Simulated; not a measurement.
Reaction (redistribution): `C[O][Ti]([OH])([F])[F]` + `C#C[SiH](Cl)OC` → `C#[C][Ti]([OH])([F])[F]` + `CO[SiH](Cl)OC`

Calculated with an electronic-structure code (gas phase, PBE0-D4/def2-TZVP geometries, no zero-point term in ΔE). CBS: MP2 limit from def2 TZ/QZ plus the TZ coupled-cluster correction, frozen cores. Functionals use def2-TZVPP. B3LYP here is the variant with VWN-RPA as its local correlation; programs differ in this. For Ti outer-core shells are correlated without core-valence functions, which leaves a few kJ/mol of doubt a bond. Scalar relativity is left out up to krypton. Each species was taken in one conformer, which may not be the lowest.

`C[O][Ti]([OH])([F])[F]`:

```xyz
10

C     0.934    0.235   -1.549
O     0.267    0.077   -0.337
Ti   -0.331   -0.020    1.299
O    -1.993   -0.669    1.310
F     0.724   -1.079    2.240
F    -0.321    1.593    2.016
H     1.831   -0.391   -1.567
H     0.279   -0.061   -2.373
H     1.224    1.280   -1.684
H    -2.613   -0.966    0.645
```

`C#C[SiH](Cl)OC`:

Cartesian coordinates in Å:
```
C 0.488 -2.065 -1.609
C 0.653 -1.346 -0.655
Si 0.880 -0.280 0.801
Cl 2.375 1.048 0.340
O -0.492 0.501 1.167
C -1.229 1.312 0.274
H 0.348 -2.702 -2.453
H 1.274 -1.050 1.990
H -0.669 2.216 0.017
H -1.472 0.769 -0.644
H -2.156 1.599 0.772
```

`C#[C][Ti]([OH])([F])[F]`:

```xyz
8

C    -2.065   -0.068   -1.142
C    -0.941   -0.053   -0.686
Ti    0.946   -0.045    0.040
O     0.879    0.642    1.661
F     1.959    0.938   -0.991
F     1.504   -1.700    0.094
H    -3.052   -0.080   -1.547
H     0.771    0.366    2.572
```

`CO[SiH](Cl)OC`:

Z-matrix (Å, degrees):
```
C
O 1 1.411
H 1 1.094 2 111.1
H 1 1.090 2 107.9 3 -119.2
H 1 1.095 2 111.5 3 121.6
Si 2 1.616 1 125.4 3 -62.5
O 6 1.616 2 105.6 1 175.4
Cl 6 2.060 2 110.4 1 56.0
H 6 1.479 2 112.4 1 -61.7
C 7 1.411 6 125.3 2 -175.8
H 10 1.090 7 107.9 6 -177.0
H 10 1.095 7 111.5 6 -57.8
H 10 1.094 7 111.1 6 63.8
```

| level | ΔE (eV) |
| --- | --- |
| B3LYP-D4 | 0.50 |
| B2PLYP | 0.51 |
| PBE | 0.56 |
| CCSD/def2-TZVPP | 0.44 |

(1) What does CCSD(T)/CBS give? (An estimate is asked.)

Largest T1 diagnostic among the species: 0.023, so the coupled-cluster value is less sure than usual.

Results:

(1) Computed: +0.46 eV. The listed levels differ from it by 0.04, 0.05, 0.10, -0.02 eV.

In def2-TZVPP, CCSD(T) changes the Hartree–Fock value by +0.09 eV (the triples alone add +0.02 eV) and MP2 changes it by +0.13 eV. From PBE to PBE0 (25 % exact exchange), in def2-TZVPP and without D4, ΔE moves by −0.05 eV.

CCSD(T)/CBS has its own doubt, a few kJ/mol and more with outer-core shells, so smaller differences from it don't rank the levels.

Wall-clock times of runs on species here (8 to 13 atoms): PBE0-D4/def2-TZVPP single point (4 runs), 1.9 to 14 s each on 2 to 4 threads, plus one NVIDIA H100 GPU for 3 of the runs; B3LYP-D4/def2-TZVPP single point (4 runs), 2.8 to 22 s each on 2 to 4 threads, plus one NVIDIA H100 GPU for 3 of the runs; CCSD(T)/def2-TZVPP single point (4 runs), 4.8 s to 5.1 min each on 2 to 4 threads, plus one NVIDIA H100 GPU for 3 of the runs; PBE0-D4/def2-TZVP relaxation (4 runs), 37 to 53 s each on 2 to 4 threads, plus one NVIDIA H100 GPU for 3 of the runs; PBE0-D4/def2-TZVP vibrational analysis (2 runs), 2.2 to 2.8 min each on 4 threads. They ran on AMD EPYC 7R13 or Arm Neoverse V2 (where recorded). Some hosts and some GPUs were shared, so the times are rough. The program was a development build.
